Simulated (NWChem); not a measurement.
```csv
,SMILES,formula,geometry optimised at
A,[GeH]([Cl])([CH3])[Cl],CH4Cl2Ge,PBE-D3(BJ)/def2-SVP
B,C=C[SiH2]Br,C2H5BrSi,PBE-D3(BJ)/def2-SVP
C,C/C=N\C=O,C3H5NO,PBE0/def2-SVP
D,[PH3]->[Au][I],AuPH3I,PBE0/def2-SVP
```

Question: Rank by dipole moment, lowest first, as NWChem gives it at KT2/def2-TZVP; def2 core potentials past Kr. Flexible species stand in one conformer each, which need not be the lowest.

Answer: B (1.98 D), A (2.69 D), C (3.54 D), D (6.86 D)
